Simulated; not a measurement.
The numbers below are computed, except where a source is named.
Question: The mean radii <r> (bohr) of the occupied orbitals of an atom or ion are listed with their occupations. Level of theory: scalar-relativistic Kohn-Sham, Slater X-alpha with alpha = 0.699, spin-polarised, spherical densities, finite nucleus; Fermi nuclear charge, rms radius of each element as measured or else 0.836 A^(1/3) + 0.57 fm (a radial shooting solver on a logarithmic mesh with Libxc functionals).

| orbital | occ. | <r> |
|---|---|---|
| 1s up | 1 | 0.01162 |
| 1s down | 1 | 0.01162 |
| 2s up | 1 | 0.04871 |
| 2s down | 1 | 0.04871 |
| 2p up | 3 | 0.04691 |
| 2p down | 3 | 0.04691 |
| 3s down | 1 | 0.1261 |
| 3s up | 1 | 0.1261 |
| 3p down | 3 | 0.1329 |
| 3p up | 3 | 0.1329 |
| 3d down | 5 | 0.1216 |
| 3d up | 5 | 0.1216 |
| 4s up | 1 | 0.2703 |
| 4s down | 1 | 0.2703 |
| 4p up | 3 | 0.2960 |
| 4p down | 3 | 0.2960 |
| 4d up | 5 | 0.3056 |
| 4d down | 5 | 0.3056 |
| 4f down | 7 | 0.2943 |
| 4f up | 7 | 0.2943 |
| 5s down | 1 | 0.5449 |
| 5s up | 1 | 0.5449 |
| 5p down | 3 | 0.6205 |
| 5p up | 3 | 0.6205 |
| 5d down | 5 | 0.7153 |
| 5d up | 5 | 0.7153 |
| 6s up | 1 | 1.205 |
| 6s down | 1 | 1.204 |
| 6p up | 3 | 1.566 |
| 6p down | 3 | 1.553 |
| 5f up | 7 | 1.057 |
| 5f down | 7 | 1.047 |
| 7s up | 1 | 3.410 |

Name the element and its charge. Open shells, if any, are filled with parallel spins first.

Answer: Z = 102, nobelium, charge +1: No+ in [Rn] 5f14 7s1. The 1s radius gives Z: for a bare nucleus <r> = (2 gamma + 1)/(2Z) with gamma = sqrt(1 - (Z/c)^2), 0.01145 bohr for Z = 102, and screening makes it slightly larger (0.01162 here). The occupations add up to 101, and the charge is Z minus that.

Cost: the run behind this needed 0.79 s of wall time on one thread (processor not recorded).
